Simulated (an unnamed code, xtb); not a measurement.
One start relaxed at several levels (xtb for GFN2-xTB, else the unnamed code in def2-TZVP; correlated levels with the program's default frozen cores; the unnamed code runs restricted): [SH2F]+, start shape: T-shaped, trans H/H.

```xyz
4

S      0.0225    -0.3133     0.2875
H      0.4644     0.6235     1.2735
H     -0.4194    -1.2500    -0.6985
F     -0.0674     0.9398    -0.8627
```
Charge +1, spin multiplicity 1.

The start has about C2v symmetry, which a relaxation tends to keep; saddle points are then followed down their imaginary modes, and whether a run stops on one can hang on numerical noise. Bonds are judged by distance (1.2 times the sum of covalent radii, 1.32 for bridging hydrogen, 1.5 where pieces are held stiffly; atoms across a flat four-ring of two O, N, S or halogen bridges, and doubly bridged s-block atoms, are not joined).

```csv
level,first stationary point,lowering from it (kcal/mol),final structure,point group,F–S bonds (Å),S–H bonds (Å),lowest mode (cm⁻¹),"rough cost (core-s, shared machine)"
GFN2-xTB,minimum,0.0,"same bonds, pyramidal, angles summing to 281°",Cs,1.583,1.386,759,-
HF,"first-order saddle, 1433i cm⁻¹",50.0,"same bonds, pyramidal, angles summing to 294°",Cs,1.511,1.341,1028,20
r2SCAN0,"first-order saddle, 1267i cm⁻¹",45.1,"same bonds, pyramidal, angles summing to 291°",Cs,1.533,1.357,952,50
MP2,"first-order saddle, 1302i cm⁻¹",46.2,"same bonds, pyramidal, angles summing to 292°",Cs,1.545,1.355,930,60
CCSD(T),"first-order saddle, 1293i cm⁻¹",46.1,"same bonds, pyramidal, angles summing to 292°",Cs,1.548,1.360,914,400
```

GFN2-xTB: The run left the plane of its flat start without a push: numerical noise or an electronic solution of lower symmetry broke it.
